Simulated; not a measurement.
Reactions of CH9GeNOSi (`CO[SiH2][NH][GeH3]`).

Calculated with an electronic-structure code (gas phase, PBE0-D4/def2-TZVP geometries, no zero-point term in ΔE). CCSD(T)/CBS is the MP2 limit (def2-TZVPP, def2-QZVPP) plus CCSD(T) − MP2 in def2-TZVPP, frozen cores. This one scheme is used for every species. DFT in def2-TZVPP. B3LYP here is the variant with VWN-RPA as its local correlation; programs differ in this. No spin–orbit coupling; open shells (•) take unrestricted orbitals. For Ge, Se outer-core shells are correlated without core-valence functions, which leaves a few kJ/mol of doubt a bond. Scalar relativity is left out up to krypton. One conformer a species, not always the lowest.

```
                                                                               reaction  B3LYP-D4 (kJ/mol)  CCSD(T)/CBS(def2) (kJ/mol)
                                     `CO[SiH2][NH][GeH3]` → `[NH][GeH3]`• + `CO[SiH2]`•                464                         498
                     `CO[SiH2][NH][GeH3]` + `BC(C)=N` → `C[C](=N)[GeH3]` + `BN[SiH2]OC`               -110                        -110
                         `CO[SiH2][NH][GeH3]` + SiH₄ → `[SiH3][SiH2][NH][GeH3]` + CH₃OH                114                         114
                          `CO[SiH2][NH][GeH3]` + H₂Se → `CO[SiH2][SeH]` + `[NH2][GeH3]`                 15                          12
                                     `CO[SiH2][NH][GeH3]` → `[GeH3]`• + `CO[SiH2][NH]`•                383                         416
`CO[SiH2][NH][GeH3]` + `F[SiH](F)[S][GeH3]` → `CO[SiH2]S[SiH](F)F` + `[GeH3][NH][GeH3]`                 52                          49
                             `CO[SiH2][NH][GeH3]` + `CCO` → `CC[O][GeH3]` + `CO[SiH2]N`                -19                         -16
            `CO[SiH2][NH][GeH3]` + `[OH][GeH2][F]` → `[F][GeH2][O][GeH3]` + `CO[SiH2]N`                -28                         -25
                                          `CO[SiH2][NH][GeH3]` → `CO[SiH2]N` + `[GeH2]`                159                         177
```

Largest T1 diagnostic: 0.015, for `BC(C)=N`.

Wall-clock times of runs on species here (3 to 14 atoms): PBE0-D4/def2-TZVPP single point (23 runs), 0.45 to 15 s each on 2 to 4 threads, plus one NVIDIA H100 GPU for 2 of the runs; CCSD(T)/def2-QZVPP single point (8 runs), 3.1 to 87 s each on 2 threads, plus one NVIDIA H100 GPU for 3 of the runs; PBE0-D4/def2-TZVP relaxation (23 runs), 2 s to 2.6 min each on 2 to 4 threads, plus one NVIDIA H100 GPU for 3 of the runs; PBE0-D4/def2-TZVP vibrational analysis (16 runs), 3 s to 2.9 min each on 2 to 4 threads. They ran on various AMD EPYC, Arm Neoverse and Intel Xeon processors (where recorded). Some hosts and some GPUs were shared, and the program was a development build.
